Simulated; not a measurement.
Reactions of AlBrF2 (`[F][Al]([F])[Br]`).

Computed with an electronic-structure code on PBE0-D4/def2-TZVP structures; ΔE is electronic, products minus reactants. CCSD(T)/CBS adds triple-zeta CCSD(T) − MP2 to the extrapolated MP2 energy (def2 sets, frozen cores). This one scheme is used for every species, atoms too. Open shells (•) are unrestricted, without spin–orbit coupling. Spin–orbit coupling would lower the free atoms: a little for F; clearly for Br. Bonds to Br are less sure, by a few kJ/mol each and by 10 to 20 or more in all where they break to atoms, as the def2 sets lack core-valence functions. Scalar relativity is left out up to krypton. One conformer a species, not always the lowest.

(1) Order these by ΔE at CCSD(T)/CBS, lowest first. (An estimate is asked.)
A. `[F][Al]([F])[Br]` + CH₃NH₂ → `C[NH][Al]([F])[Br]` + H–F
B. `[F][Al]([F])[Br]` → `[F][Al][Br]`• + F•
C. `[F][Al]([F])[Br]` + H₂ → `[F][AlH][Br]` + H–F
D. `[F][Al]([F])[Br]` + `CCO` → `CC[O][Al]([F])[F]` + HBr
E. `[F][Al]([F])[Br]` → `[F][Al][F]`• + Br•

Largest T1 diagnostic: 0.015, for `[F][Al][F]`•.

Results:

(1) D (+24.3 kJ/mol), A (+79.5 kJ/mol), C (+153.0 kJ/mol), E (+448.5 kJ/mol), B (+659.6 kJ/mol).

Wall-clock times of runs on species here (2 to 11 atoms): PBE0-D4/def2-TZVP relaxation (11 runs), 0.15 to 42 s each; PBE0-D4/def2-TZVP vibrational analysis (11 runs), 0.15 s to 3 min each. They ran on 2 to 4 threads of various AMD EPYC and Arm Neoverse processors (where recorded). Some hosts were shared with other jobs. The program was a development build.
